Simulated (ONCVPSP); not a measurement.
## Before and after: ONCV potential for Ac

- Element: Ac
- Generator: ONCVPSP 4.0.1
- Type: optimised norm-conserving Vanderbilt (ONCV)
- Functional: PBE
- Relativity: scalar-relativistic
- Frozen core: [Xe] 4f14 5d10
- Valence charge: 11
- Reference configuration: 6s2 6p6 6d1 7s1.5 (charge +0.5)
- Partial waves: 6s+7s: rc 2.15 bohr, ncon 3, nbas 8, qcut 5 1/bohr, 2 projectors; 6p: rc 2.05 bohr, ncon 3, nbas 8, qcut 4.6 1/bohr, 2 projectors, debl 0.8 Ha; 6d: rc 3.55 bohr, ncon 4, nbas 8, qcut 4.2 1/bohr, 1 projector; f scattering state at 0.33 Ha: rc 2.70 bohr, ncon 4, nbas 9, qcut 4.3 1/bohr, 2 projectors, debl 3.4 Ha
- Local potential: polynomial inside 1.65 bohr (lpopt 5, dvloc0 0 Ha)
- Core correction: polynomial model core, fcfact 0.15

In the p channel the program set the typed energies aside and used -0.841, 0.250 Ha. In the f channel the program set the typed energies aside and used -0.097, 3.303 Ha.

All-electron outer shells of the reference configuration (PBE, scalar-relativistic, ld1.x):

```tsv
shell	level (eV)	outermost node (bohr)	outermost maximum (bohr)
6s	-43.35	0.84	1.45
6p	-22.87	0.95	1.75
7s	-6.24	1.90	3.67
6d	-4.75	1.17	2.62
```

Change: all radii but the core radius scaled by about 1.31 (s 2.82, p 2.70, d 4.66, f 3.54 bohr); local potential polynomial inside 2.16 bohr (lpopt 5, dvloc0 0 Ha).

Cutoffs: the cutoffs (Ha) at which the residual kinetic energy of the hardest occupied pseudo-wave falls to 1 and 0.1 mHa per electron; they do not see the model core or the augmentation charge, which bear on the density cutoff. Errors are all-electron minus pseudo energies relative to the spin-unpolarised reference configuration.

Q: Predict the effect on cutoff, ghosts and configuration errors.

A: The potential gets softer (9.5 Ha and 24 Ha → 7.1 Ha and 8.8 Ha); the bound ghost in s disappears; of the 4 tests that both files solve, the error grows in 1 and shrinks in 1 by more than 15 % and 0.3 meV (median size 3.1 → 1.3 meV). A larger radius leaves more room for a smooth pseudo-wave, so fewer plane waves are needed.

```csv
quantity,base,changed
"cutoff, loose",9.5 Ha,7.1 Ha
"cutoff, tight",24 Ha,8.8 Ha
loose cutoff by channel,"s 9.5 Ha, p 9.2 Ha, d 4.0 Ha","s 7.1 Ha, p 5.6 Ha, d 3.9 Ha"
bound ghosts,s,none
GHOST(+) flags under 300 eV,p at 84.5 eV,s at 67.2 eV
"error for 6s2 6p6 6d1 7s2, meV [ΔE -2.54 eV]",+0.7,+0.5
"error for 6s2 6p6 6d1 7s1, meV [ΔE 3.72 eV]",-1.1,-1.3
"error for 6s2 6p6 6d1 7s0, meV [ΔE 14.97 eV]",-5.0,-8.1
"error for 6s2 6p6 6d0 7s0, meV [ΔE 32.05 eV]",-8.0,+1.3
"rms error of d²Exc/dni dnj with the model core, mHa",0.42,0.79
```

Base: The cutoffs count occupied waves only; projector 2 of the f channel, the hardest unoccupied one, needs 62 Ha at the loose tolerance. Changed file: The cutoffs count occupied waves only; projector 2 of the f channel, the hardest unoccupied one, needs 22 Ha at the loose tolerance. A true bound ghost makes a file unfit for plane-wave use even where its test errors are small: the radial tests pick states by their node count and pass the ghost by.

Time and hardware: of two timed runs behind this, the shorter took 6.4 s of wall time and the longer 7.2 s, on one thread (processor not recorded).
